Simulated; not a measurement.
Consider the substitution at a C–C bond: `CCCCO` + `B1CN1` → `CCN1BC1` + ethanol.

Computed with an electronic-structure code on PBE0-D4/def2-TZVP structures; ΔE is electronic, products minus reactants. CCSD(T)/CBS adds triple-zeta CCSD(T) − MP2 to the extrapolated MP2 energy (def2 sets, frozen cores). This one scheme is used for every species. DFT in def2-TZVPP. Each species was taken in one conformer, which may not be the lowest.

(1) Is it downhill or uphill in electronic energy at CCSD(T)/CBS, and by how much? (Best estimate.)

(2) What do these levels give: r2SCAN-D4, B2PLYP, MP2/def2-TZVPP, HF/def2-QZVPP, HF/CBS(def2), MP2/CBS(def2)? (Estimate.)

Largest T1 diagnostic among the species: 0.013.

Answers

(1) Computed: Uphill: ΔE = +4.7 kJ/mol.

(2) The program gave: r2SCAN-D4 0.7, B2PLYP 0.0, MP2/def2-TZVPP 2.7, HF/def2-QZVPP 1.4, HF/CBS(def2) 1.4, MP2/CBS(def2) 3.7 kJ/mol.

Wall-clock time of a run on species here: CCSD(T)/def2-QZVPP single point, 8.6 min. It ran on 2 threads of Intel Xeon Platinum 8581C. Shared host; development build.
